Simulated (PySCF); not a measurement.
**Electron correlation in Fm⁸³⁺ (fermium, charge +83)**

Starting occupation: [Ne] 3s2 3p5, 3p1/2 with m_j = +1/2, 3p3/2 with m_j = -3/2, -1/2, +1/2, +3/2. All numbers are calculated (PySCF 2.14, X2C-1e with screened-nucleus spin-orbit coupling, Gaussian nucleus, in an even-tempered Gaussian basis (17 s from 36 bohr⁻², ratio 2.4; 15 p from 46 bohr⁻², ratio 2.4; 4 d from 160 bohr⁻², ratio 2.6; 4 f from 240 bohr⁻², ratio 2.6)). Frozen: 1s2; 15 electrons correlated; the 48 highest virtual spinors left out.

MP2 pair energies summed by pair of shells (mhartree):

| pair | energy | share (%) |
| --- | --- | --- |
| 3p3/2-3p3/2 | -95.77 | 13.1 |
| 2p1/2-2p3/2 | -94.95 | 13.0 |
| 2p3/2-2p3/2 | -88.57 | 12.1 |
| 2p3/2-3p3/2 | -61.90 | 8.5 |
| 3p3/2-3s1/2 | -60.53 | 8.3 |
| 3p1/2-3p3/2 | -49.44 | 6.8 |
| 2p3/2-2s1/2 | -42.55 | 5.8 |
| 2p1/2-3p3/2 | -30.91 | 4.2 |
| 2p1/2-2s1/2 | -28.24 | 3.9 |
| 2p3/2-3s1/2 | -25.89 | 3.5 |
| 2p1/2-2p1/2 | -25.60 | 3.5 |
| 3p1/2-3s1/2 | -23.37 | 3.2 |
| 2p3/2-3p1/2 | -21.94 | 3.0 |
| 2s1/2-3p3/2 | -16.04 | 2.2 |
| 2s1/2-2s1/2 | -14.55 | 2.0 |
| 2p1/2-3s1/2 | -13.19 | 1.8 |
| 3s1/2-3s1/2 | -12.30 | 1.7 |
| 2s1/2-3s1/2 | -9.58 | 1.3 |
| 2p1/2-3p1/2 | -8.78 | 1.2 |
| 2s1/2-3p1/2 | -6.31 | 0.9 |

Total MP2 correlation energy: -730.40 mhartree.

At this charge the one-electron X2C treatment keeps the bare 1/r₁₂, with no two-electron picture change or Breit term. The effect here is smaller than on the frozen 1s shell.
